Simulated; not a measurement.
C2H6BN can be A, `BCN=C`, or B, `BN=CC`.

Computed with an electronic-structure code on PBE0-D4/def2-TZVP structures; ΔE is electronic, products minus reactants. CCSD(T)/CBS is the MP2 limit (def2-TZVPP, def2-QZVPP) plus CCSD(T) − MP2 in def2-TZVPP, frozen cores. Functionals use def2-TZVPP. B3LYP here is the variant with VWN-RPA as its local correlation; programs differ in this. One conformer a species, not always the lowest.

Task: Which isomer does CCSD(T)/CBS put lower? Give the gap. (An estimate is asked.)

Result: The calculation gave: B, by 155.8 kJ/mol.

Task: Give E(B) − E(A) in kJ/mol with B3LYP, PBE0-D4, CCSD(T)/def2-SVP, MP2/def2-TZVPP, CCSD(T)/def2-TZVPP, PBE-D4, B3LYP-D4. (Best estimate.)

Result: Computed: B3LYP -167.9, PBE0-D4 -165.5, CCSD(T)/def2-SVP -166.6, MP2/def2-TZVPP -157.7, CCSD(T)/def2-TZVPP -154.8, PBE-D4 -172.0, B3LYP-D4 -166.9. None reverses the order clearly.

Task: Does the order hold for the free energy at 298.15 K (harmonic terms from PBE0-D4)? (Estimate.)

Result: The calculation gave: Yes: G(B) − G(A) = -151.2 kJ/mol, for one conformer each.

Largest T1 diagnostic: 0.015.

From BLYP to BHLYP (50 % exact exchange), in def2-TZVPP and without D4, E(B) − E(A) moves by +11.5 kJ/mol. In def2-TZVPP, CCSD(T) changes the Hartree–Fock value by −10.2 kJ/mol (the triples alone add −2.3 kJ/mol) and MP2 changes it by −13.1 kJ/mol.

Wall times of runs on species here (10 atoms): PBE0-D4/def2-TZVPP single point (2 runs), 2 to 2.8 s each; CCSD(T)/def2-SVP single point (2 runs), 2.5 to 3.4 s each; PBE0-D4/def2-TZVP relaxation (2 runs), 18 to 43 s each; PBE0-D4/def2-TZVP vibrational analysis (2 runs), 1.7 to 2.1 min each. They ran on 2 threads of Arm Neoverse V1 or Arm Neoverse V2. The hosts were shared, so the times are rough. The program was a development build.
